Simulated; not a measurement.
Reaction (ligand exchange at the Sn–N bond): `[NH2][Sn][OH]` + CH₃OH → `C[O][Sn][OH]` + NH₃

Calculated with an electronic-structure code (gas phase, PBE0-D4/def2-TZVP geometries, no zero-point term in ΔE). CCSD(T)/CBS adds triple-zeta CCSD(T) − MP2 to the extrapolated MP2 energy (def2 sets, frozen cores). This one scheme is used for every species. Functionals use def2-TZVPP. B3LYP here is the variant with VWN-RPA as its local correlation; programs differ in this. HSE06 is defined as in plane-wave codes. def2 core potentials past Kr. For Sn outer-core shells are correlated without core-valence functions, which leaves a few kJ/mol of doubt a bond. Each species was taken in one conformer, which may not be the lowest.

```json
{"level": "PBE-D4", "ΔE (kJ/mol)": "-36.8", "difference from CCSD(T)/CBS": "-1.9"}
{"level": "revPBE-D4", "ΔE (kJ/mol)": "-38.0", "difference from CCSD(T)/CBS": "-3.1"}
{"level": "BLYP-D4", "ΔE (kJ/mol)": "-41.5", "difference from CCSD(T)/CBS": "-6.6"}
{"level": "r2SCAN-D4", "ΔE (kJ/mol)": "-36.6", "difference from CCSD(T)/CBS": "-1.7"}
{"level": "B97M-V", "ΔE (kJ/mol)": "-41.7", "difference from CCSD(T)/CBS": "-6.8"}
{"level": "PBE0-D4", "ΔE (kJ/mol)": "-32.2", "difference from CCSD(T)/CBS": "2.7"}
{"level": "B3LYP-D4", "ΔE (kJ/mol)": "-37.4", "difference from CCSD(T)/CBS": "-2.5"}
{"level": "r2SCANh-D4", "ΔE (kJ/mol)": "-34.8", "difference from CCSD(T)/CBS": "0.1"}
{"level": "r2SCAN0-D4", "ΔE (kJ/mol)": "-32.3", "difference from CCSD(T)/CBS": "2.6"}
{"level": "HSE06-D4", "ΔE (kJ/mol)": "-32.0", "difference from CCSD(T)/CBS": "2.9"}
{"level": "BHLYP-D4", "ΔE (kJ/mol)": "-34.2", "difference from CCSD(T)/CBS": "0.7"}
{"level": "CAM-B3LYP-D4", "ΔE (kJ/mol)": "-35.7", "difference from CCSD(T)/CBS": "-0.8"}
{"level": "ωB97X-V", "ΔE (kJ/mol)": "-34.6", "difference from CCSD(T)/CBS": "0.3"}
{"level": "ωB97M-V", "ΔE (kJ/mol)": "-33.5", "difference from CCSD(T)/CBS": "1.4"}
{"level": "B2PLYP", "ΔE (kJ/mol)": "-34.9", "difference from CCSD(T)/CBS": "0.0"}
{"level": "revPBE", "ΔE (kJ/mol)": "-33.4", "difference from CCSD(T)/CBS": "1.5"}
{"level": "BLYP", "ΔE (kJ/mol)": "-36.7", "difference from CCSD(T)/CBS": "-1.8"}
{"level": "r2SCAN", "ΔE (kJ/mol)": "-35.8", "difference from CCSD(T)/CBS": "-0.9"}
{"level": "PBE0", "ΔE (kJ/mol)": "-29.9", "difference from CCSD(T)/CBS": "5.0"}
{"level": "B3LYP", "ΔE (kJ/mol)": "-33.5", "difference from CCSD(T)/CBS": "1.4"}
{"level": "r2SCAN0", "ΔE (kJ/mol)": "-31.5", "difference from CCSD(T)/CBS": "3.4"}
{"level": "HSE06", "ΔE (kJ/mol)": "-29.8", "difference from CCSD(T)/CBS": "5.1"}
{"level": "BHLYP", "ΔE (kJ/mol)": "-30.7", "difference from CCSD(T)/CBS": "4.2"}
{"level": "CAM-B3LYP", "ΔE (kJ/mol)": "-33.3", "difference from CCSD(T)/CBS": "1.6"}
{"level": "LC-ωPBE", "ΔE (kJ/mol)": "-30.4", "difference from CCSD(T)/CBS": "4.5"}
{"level": "RPA@PBE/def2-TZVPP", "ΔE (kJ/mol)": "-33.3", "difference from CCSD(T)/CBS": "1.6"}
{"level": "HF/def2-SVP", "ΔE (kJ/mol)": "-30.7", "difference from CCSD(T)/CBS": "4.2"}
{"level": "MP2/def2-SVP", "ΔE (kJ/mol)": "-39.0", "difference from CCSD(T)/CBS": "-4.1"}
{"level": "CCSD/def2-SVP", "ΔE (kJ/mol)": "-37.0", "difference from CCSD(T)/CBS": "-2.1"}
{"level": "CCSD(T)/def2-SVP", "ΔE (kJ/mol)": "-38.5", "difference from CCSD(T)/CBS": "-3.6"}
{"level": "HF/def2-TZVPP", "ΔE (kJ/mol)": "-26.4", "difference from CCSD(T)/CBS": "8.5"}
{"level": "MP2/def2-TZVPP", "ΔE (kJ/mol)": "-34.3", "difference from CCSD(T)/CBS": "0.6"}
{"level": "SCS-MP2/def2-TZVPP", "ΔE (kJ/mol)": "-33.8", "difference from CCSD(T)/CBS": "1.1"}
{"level": "CCSD/def2-TZVPP", "ΔE (kJ/mol)": "-31.2", "difference from CCSD(T)/CBS": "3.7"}
{"level": "CCSD(T)/def2-TZVPP", "ΔE (kJ/mol)": "-33.2", "difference from CCSD(T)/CBS": "1.7"}
{"level": "HF/def2-QZVPP", "ΔE (kJ/mol)": "-27.2", "difference from CCSD(T)/CBS": "7.7"}
{"level": "MP2/def2-QZVPP", "ΔE (kJ/mol)": "-35.6", "difference from CCSD(T)/CBS": "-0.7"}
{"level": "SCS-MP2/def2-QZVPP", "ΔE (kJ/mol)": "-34.7", "difference from CCSD(T)/CBS": "0.2"}
{"level": "HF/CBS(def2)", "ΔE (kJ/mol)": "-27.3", "difference from CCSD(T)/CBS": "7.6"}
{"level": "MP2/CBS(def2)", "ΔE (kJ/mol)": "-36.1", "difference from CCSD(T)/CBS": "-1.2"}
{"level": "CCSD(T)/CBS", "ΔE (kJ/mol)": "-34.9", "difference from CCSD(T)/CBS": "0"}
```

Largest T1 diagnostic among the species: 0.017.

From BLYP to BHLYP (50 % exact exchange), in def2-TZVPP and without D4, ΔE moves by +6.0 kJ/mol. At CCSD(T), def2-SVP lies −3.6 kJ/mol from the extrapolated value and def2-TZVPP +1.7 kJ/mol. The D4 term adds −3.9 kJ/mol with B3LYP and −2.3 kJ/mol with PBE0; it sums over pairs of atoms, weighted by their polarisabilities, and B3LYP, whose exchange is more repulsive, gets the larger term.

CCSD(T)/CBS has its own doubt, a few kJ/mol and more with outer-core shells, so smaller differences from it don't rank the levels.

Wall times of runs on species here (4 to 8 atoms): CCSD(T)/def2-SVP single point (4 runs), 0.51 to 6 s each; PBE0-D4/def2-TZVPP single point (4 runs), 0.46 to 2.7 s each; B3LYP-D4/def2-TZVPP single point (4 runs), 0.83 to 4.3 s each; r2SCAN-D4/def2-TZVPP single point (4 runs), 1.4 to 4.1 s each; wB97M-V/def2-TZVPP single point (4 runs), 1.9 to 11 s each; PBE0-D4/def2-TZVP vibrational analysis (4 runs), 7.5 s to 2 min each. They ran on 2 to 4 threads of AMD EPYC 7R13 or Arm Neoverse V2 (where recorded). Some hosts were shared with other jobs. The program was a development build.
